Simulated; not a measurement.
Reactions of C3H7FSi, SMILES `CC(C)[Si]F`.

Calculated with an electronic-structure code (gas phase, PBE0-D4/def2-TZVP geometries, no zero-point term in ΔE). CCSD(T)/CBS is the MP2 limit (def2-TZVPP, def2-QZVPP) plus CCSD(T) − MP2 in def2-TZVPP, frozen cores. This one scheme is used for every species. Functionals use def2-TZVPP. def2 core potentials past Kr. For Ge, In, Se outer-core shells are correlated without core-valence functions, which leaves a few kJ/mol of doubt a bond. Scalar relativity is left out up to krypton. Each species was taken in one conformer, which may not be the lowest.

```
                                                                      reaction  ωB97X-V (eV)  B2PLYP (eV)  HF/CBS(def2) (eV)  PBE-D4 (eV)
                        `CC(C)[Si]F` + acetaldehyde → `CC(=O)C(C)C` + `F[SiH]`          0.10         0.15               0.06         0.20
                                       `CC(C)[Si]F` + NH₃ → `N[Si]F` + propane         -1.47        -1.54              -1.66        -1.40
`CC(C)[Si]F` + `C[O][GeH]([OH])[Cl]` → `C[O][Ge]([CH3])([OH])[Cl]` + `CC[Si]F`         -0.58        -0.61              -0.58        -0.58
         `CC(C)[Si]F` + `O[SiH](F)O[SiH2]F` → `CO[SiH](F)O[SiH2]F` + `CC[Si]F`          0.48         0.49               0.37         0.51
     `CC(C)[Si]F` + `C[O][In]([OH])[OH]` → `C[O][In]([OH])[O]C(C)C` + `F[SiH]`          0.64         0.69               0.59         0.71
                 `CC(C)[Si]F` + `C[Si](N)(O)Cl` → `CO[Si](C)(N)Cl` + `CC[Si]F`          0.46         0.47               0.36         0.50
                                        `CC(C)[Si]F` + H₂ → `F[SiH]` + propane         -0.22        -0.28              -0.58        -0.12
                      `CC(C)[Si]F` + `[GeH3][SeH]` → `C[Se][GeH3]` + `CC[Si]F`          0.03        -0.01               0.00         0.00
```

Give the CCSD(T)/CBS values in the same order. (An estimate is asked.)

The program gave: 0.11, -1.44, -0.61, 0.56, 0.66, 0.54, -0.19, 0.02 eV.

Largest T1 diagnostic: 0.017, for `C[O][In]([OH])[OH]`.

Wall times of runs on species here (2 to 19 atoms): PBE-D4/def2-TZVPP single point (19 runs), 0.1 to 19 s each on 2 to 4 threads, plus one NVIDIA H100 GPU for 5 of the runs; PBE0-D4/def2-TZVP vibrational analysis (13 runs), 0.15 s to 3.1 min each on 2 to 4 threads. They ran on various AMD EPYC, Arm Neoverse and Intel Xeon processors (where recorded). Some hosts and some GPUs were shared with other jobs. The program was a development build.
